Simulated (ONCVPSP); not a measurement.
## Before and after: ONCV potential for neptunium

neptunium (Np), optimised norm-conserving Vanderbilt (ONCV), made with ONCVPSP 4.0.1 (LDA (Perdew-Wang 92), scalar-relativistic). Core [Xe] 4f14 5d10, reference 5f4 6s2 6p6 6d1 7s1.5 7p0.5. Waves: 6s+7s: rc 2.30 bohr, ncon 4, nbas 7, qcut 4.4 1/bohr, 2 projectors; 6p+7p: rc 3.50 bohr, ncon 4, nbas 7, qcut 3.3 1/bohr, 2 projectors; 6d: rc 2.85 bohr, ncon 4, nbas 8, qcut 3.3 1/bohr, 2 projectors, debl 3.9 Ha; 5f: rc 1.10 bohr, ncon 4, nbas 8, qcut 11.2 1/bohr, local. Local part: the f channel. Core correction: Teter function fitted to the true core (icmod 2), fcfact 0.5.

Change: s: qcut 6; p: qcut 4.5; d: qcut 4.5; f: qcut 15.2.

Cutoffs: the cutoffs (Ha) at which the residual kinetic energy of the hardest occupied pseudo-wave falls to 1 and 0.1 mHa per electron; they do not see the model core or the augmentation charge, which bear on the density cutoff. Errors are all-electron minus pseudo energies relative to the spin-unpolarised reference configuration.

Question: Predict the effect on cutoff, ghosts and configuration errors.

Answer: The potential gets neither clearly harder nor softer (60 Ha and 163 Ha → 75 Ha and 90 Ha); both files keep a bound ghost (p, s); the lowest positive-energy flag moves from d at 77.2 eV to d at 41.2 eV; of the 4 tests that both files solve, the error grows in 0 and shrinks in 1 by more than 15 % and 0.3 meV (median size 7.2 → 6.2 meV).

| quantity | base | changed |
| --- | --- | --- |
| cutoff, loose | 60 Ha | 75 Ha |
| cutoff, tight | 163 Ha | 90 Ha |
| loose cutoff by channel | s 8.3 Ha, p 4.5 Ha, d 4.8 Ha, f 60 Ha | s 12 Ha, p 5.4 Ha, d 5.0 Ha, f 75 Ha |
| bound ghosts | s, p | s, p |
| GHOST(+) flags under 300 eV | d at 77.2 eV | d at 41.2 eV |
| error for 5f4 6s2 6p6 6d1 7s2 7p0, meV [ΔE -1.66 eV] | +0.7 | +0.8 |
| error for 5f4 6s2 6p6 6d1 7s1 7p0, meV [ΔE 5.39 eV] | -3.2 | -3.1 |
| error for 5f4 6s2 6p6 6d1 7s0 7p0, meV [ΔE 17.94 eV] | -11 | -9.3 |
| error for 5f5 6s2 6p6 6d1 7s0 7p0, meV [ΔE 5.95 eV] | -30 | -29 |
| s: phases at 2.33 bohr within 0.05 rad from the reference energy up to (Ha; the scan ends near 5) | 4.2 | 4.3 |
| p: phases at 3.55 bohr within 0.05 rad from the reference energy up to (Ha; the scan ends near 5) | 2.1 | 1.8 |
| d: phases at 2.89 bohr within 0.05 rad from the reference energy up to (Ha; the scan ends near 5) | 1.5 | 1.2 |
| f: phases at 1.12 bohr within 0.05 rad from the reference energy up to (Ha; the scan ends near 5) | to the end of the scan | to the end of the scan |
| rms error of d²Exc/dni dnj with the model core, mHa | 0.82 | 0.77 |

 A true bound ghost makes a file unfit for plane-wave use even where its test errors are small: the radial tests pick states by their node count and pass the ghost by.

The phases are scanned on a grid, which can step over a narrow ghost, so a range of agreement may be shorter than given.

Of two timed runs behind this, the shorter took 8.2 s of wall time and the longer 8.6 s, on one thread (processor not recorded).
